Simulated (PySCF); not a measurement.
# Spinor energies of No⁹²⁺ (nobelium, charge +92)

Start: [Ne]. Calculated with PySCF 2.14 in an uncontracted even-tempered set (16 s from 98 bohr⁻², ratio 2.4; 14 p from 130 bohr⁻², ratio 2.4; 5 d from 430 bohr⁻², ratio 2.6; 4 f from 650 bohr⁻², ratio 2.6): generalised Hartree-Fock with the X2C-1e Hamiltonian and a Gaussian nucleus; one run each with spin-orbit coupling (SO) switched off, then screened by Boettger's factors.

| spinor shell | electrons | ε, spin-free (eV) | ε, screened SO (eV) | weight of nominal j (screened SO) | rms radius, screened SO (bohr) |
| --- | --- | --- | --- | --- | --- |
| 1s1/2 | 2 | -160704.4 | -160588.1 | 1.000 | 0.0129 |
| 2s1/2 | 2 | -39249.2 | -39219.4 | 1.000 | 0.0518 |
| 2p1/2 | 2 | -33357.3 | -38406.2 | 1.000 | 0.0428 |

Where does 2p3/2 lie, and what is the 2p spin-orbit splitting (screened SO)?

At -31740.9 eV, 6665.3 eV above 2p1/2.

```tsv
quantity	spin-free	screened SO
E (hartree)	-23104.43138	-23242.04438
M_J	0	0
⟨J²⟩	0.000	0.000
⟨L²⟩	0.000	0.163
⟨S²⟩	0.000	0.163
```

Breit and QED terms are absent; they matter most for the inner s and p1/2 levels.

Densities and radii are taken from the X2C orbitals without a picture-change correction, which distorts them close to the nucleus.

Without spin-orbit coupling the j labels of p, d and f shells carry no meaning; the spin-free column gives the mean over the occupied spinors of each nl shell.
